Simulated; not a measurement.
Breaking the Be1–Cl3 bond in BeClF (SMILES [F][Be][Cl]) (multiplicity 1 held, fragments rigid). Energies count from the point at 1.810 Å.
Geometry at that point (charge 0, multiplicity 1):
```xyz
3

Be     0.0000     0.0000    -0.6130
F      0.0000     0.0000    -1.9883
Cl     0.0000     0.0000     1.1969
```

```csv
level,energy at R = 5.792 Å (kcal/mol),cost
R-HF/aug-cc-pV(D+d)Z,177.07,-
U-HF/aug-cc-pV(D+d)Z,99.96,-
U-MP2/aug-cc-pV(D+d)Z,125.36,-
R-SCS-MP2/aug-cc-pV(D+d)Z,142.61,-
U-SCS-MP2/aug-cc-pV(D+d)Z,123.60,-
R-CCSD/aug-cc-pV(D+d)Z,137.54,-
U-CCSD/aug-cc-pV(D+d)Z,121.32,-
R-CCSD(T)/aug-cc-pV(D+d)Z,61.43,-
U-CCSD(T)/aug-cc-pV(D+d)Z,122.70,-
"CASSCF(6,4)/aug-cc-pV(D+d)Z",109.40,-
"SC-NEVPT2 on CASSCF(6,4)/aug-cc-pV(D+d)Z",124.11,×1
"FIC-NEVPT4(SD) on CASSCF(6,4)/aug-cc-pV(D+d)Z",122.13,×1
"FIC-MRCISD on CASSCF(6,4)/aug-cc-pV(D+d)Z",119.92,-
"FIC-MRCISD+Q on CASSCF(6,4)/aug-cc-pV(D+d)Z",121.86,×1
```

The rows run from 61.43 (R-CCSD(T)/aug-cc-pV(D+d)Z) to 177.07 kcal/mol (R-HF/aug-cc-pV(D+d)Z). In aug-cc-pV(D+d)Z the value moves R-HF 177.07, R-CCSD 137.54, R-CCSD(T) 61.43, a shift of -115.63 from R-HF to R-CCSD(T). At this stretched bond restricted coupled cluster fails, with R-CCSD ending too high and R-CCSD(T) turning over to far too low a value, so neither is the bond's true energy (U-CCSD(T) gives 122.70 and FIC-MRCISD+Q 121.86 kcal/mol).

R- and RO- levels are restricted; in cc, def2 and unpolarised 6-31G sets they are followed outwards from rest. U- levels take the lowest unrestricted solution at each point, which mixes spins at long bonds. Active spaces are followed from a long bond inwards. Levels need not reach the same state.

Frozen-core correlation.

Doubts at one or more of the structures used: a restricted determinant that unrestricted orbitals would lower (R-HF/aug-cc-pV(D+d)Z, R-SCS-MP2/aug-cc-pV(D+d)Z, R-CCSD/aug-cc-pV(D+d)Z, R-CCSD(T)/aug-cc-pV(D+d)Z); a spin-contaminated determinant (U-HF/aug-cc-pV(D+d)Z, U-MP2/aug-cc-pV(D+d)Z, U-SCS-MP2/aug-cc-pV(D+d)Z, U-CCSD/aug-cc-pV(D+d)Z, U-CCSD(T)/aug-cc-pV(D+d)Z); other coupled-cluster roots lie near (R-CCSD/aug-cc-pV(D+d)Z, R-CCSD(T)/aug-cc-pV(D+d)Z); T1 above 0.05 (R-CCSD/aug-cc-pV(D+d)Z, R-CCSD(T)/aug-cc-pV(D+d)Z); active orbitals that take no part (CASSCF(6,4)/aug-cc-pV(D+d)Z, SC-NEVPT2 on CASSCF(6,4)/aug-cc-pV(D+d)Z, FIC-NEVPT4(SD) on CASSCF(6,4)/aug-cc-pV(D+d)Z, FIC-MRCISD on CASSCF(6,4)/aug-cc-pV(D+d)Z, FIC-MRCISD+Q on CASSCF(6,4)/aug-cc-pV(D+d)Z).

Codes used: unnamed code (Gaussian basis) for Hartree–Fock, density functionals and correlated methods. Each number belongs to the level named beside it.

Costs are rough ratios of core time to SC-NEVPT2 on CASSCF(6,4)/aug-cc-pV(D+d)Z (about 9 s over the structures, on one shared machine); a dash marks a level with no comparable run of its own.

The program is a first-principles code.
